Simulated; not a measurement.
The terbium ion Tb+, configuration [Xe] 4f9 6s1. Calculated with a radial shooting solver on a logarithmic mesh with Libxc functionals: scalar-relativistic Kohn-Sham, PBE, spin-unpolarised, spherical densities, finite nucleus; Fermi nuclear charge, rms radius 5.06 fm.

Normalised radial functions P(r) = r R(r), r in bohr:

r,6p
0.001057,0.0003
0.001455,0.0005
0.001988,0.0009
0.002716,0.0016
0.00374,0.0027
0.00511,0.0045
0.007037,0.0076
0.009614,0.0125
0.01313,0.0199
0.01809,0.0305
0.02471,0.0436
0.03376,0.0563
0.04649,0.0622
0.06351,0.0501
0.08676,0.0115
0.1195,-0.0480
0.1632,-0.0882
0.2248,-0.0578
0.3071,0.0455
0.4195,0.1300
0.5778,0.0784
0.7893,-0.0913
1.078,-0.2240
1.485,-0.1779
2.029,0.0463
2.772,0.3242
3.817,0.5034
5.214,0.4696
7.181,0.2746
9.81,0.0930
13.4,0.0160

6p (empty): eigenvalue -5.399 eV, 4 radial nodes at r = 0.0927, 0.272, 0.676, 1.92 bohr, <r> = 4.87 bohr, 90 % of the charge inside 7.10 bohr.

Time and hardware: the run behind this took 0.23 s (wall time) on one thread (processor not recorded).
